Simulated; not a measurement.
Program: an electronic-structure code. Geometries: PBE0-D4/def2-TZVP. ΔE: electronic, gas phase. CCSD(T)/CBS is the MP2 limit (def2-TZVPP, def2-QZVPP) plus CCSD(T) − MP2 in def2-TZVPP, frozen cores. This one scheme is used for every species. Functionals use def2-TZVPP. B3LYP here is the variant with VWN-RPA as its local correlation; programs differ in this. One conformer a species, not always the lowest.

Consider the ligand exchange at the Al–N bond: `C[SiH2]B[NH][AlH2]` + `[NH2][AlH2]` → `[AlH2][NH][AlH2]` + `C[SiH2]BN`.

```csv
level,ΔE (kJ/mol),difference from CCSD(T)/CBS
PBE-D4,-28.0,-1.1
r2SCAN-D4,-29.1,-2.2
PBE0-D4,-27.7,-0.8
B3LYP-D4,-26.2,0.7
ωB97X-V,-27.4,-0.5
ωB97M-V,-27.7,-0.8
B2PLYP,-30.1,-3.2
PBE,-30.9,-4.0
r2SCAN,-30.1,-3.2
PBE0,-30.4,-3.5
CCSD/def2-TZVPP,-28.3,-1.4
CCSD(T)/def2-TZVPP,-28.5,-1.6
HF/def2-QZVPP,-29.4,-2.5
SCS-MP2/def2-QZVPP,-28.2,-1.3
MP2/CBS(def2),-27.2,-0.3
CCSD/CBS(def2),-26.7,0.2
CCSD(T)/CBS,-26.9,0
```

Largest T1 diagnostic among the species: 0.012.

The D4 term adds +4.5 kJ/mol with B3LYP and +2.7 kJ/mol with PBE0; it sums over pairs of atoms, weighted by their polarisabilities, and B3LYP, whose exchange is more repulsive, gets the larger term.

CCSD(T)/CBS has its own doubt, a few kJ/mol and more with outer-core shells, so smaller differences from it don't rank the levels.

Wall-clock times of runs on species here (6 to 14 atoms): PBE-D4/def2-TZVPP single point (4 runs), 1.7 to 3.8 s each; CCSD(T)/def2-TZVPP single point (4 runs), 8 s to 13 min each. They ran on 2 to 4 threads of various Arm Neoverse and Intel Xeon processors (where recorded). Some hosts were shared with other jobs. The program was a development build.
